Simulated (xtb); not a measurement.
Cl4F2In2, singlet, geometry from GFN2-xTB (such geometries of metal compounds can be far from the true shape). Base run: GFN2-xTB run with xtb.

Input for xtb:
```
$ xtb mol.xyz --gfn 2 --json

# file mol.xyz
8

In     1.75831238    -0.00995828    -0.01156671
In    -1.75831238     0.00995828     0.01156671
F      0.00783314     1.39007443    -0.00602062
Cl     2.46167576    -0.00458415     2.14435383
Cl     2.43314645    -0.02313790    -2.17655345
F     -0.00783314    -1.39007443     0.00602062
Cl    -2.43314645     0.02313790     2.17655345
Cl    -2.46167576     0.00458415    -2.14435383
```

The base run was repeated with changes; each row names its change, and settings that it needs were set with it.

| change | ΔE vs base (mEh) | HOMO-LUMO gap (eV) | SCF cycles |
|---|---|---|---|
| base | 0.000 | 3.27 | 12 |
| acc = 0.1 | 0.000 | 3.27 | 14 |
| alpb = chcl3 | … | … | 12 |
| acc = 1000 | 0.003 | 3.27 | 6 |

Question: Some entries are withheld; supply them.

Answer: 
- alpb = chcl3, ΔE vs base (mEh): -18.896
- alpb = chcl3, HOMO-LUMO gap (eV): 3.25

ALPB and GBSA are two models with their own fitted parameters for each solvent, which aren't always the measured dielectric constant.
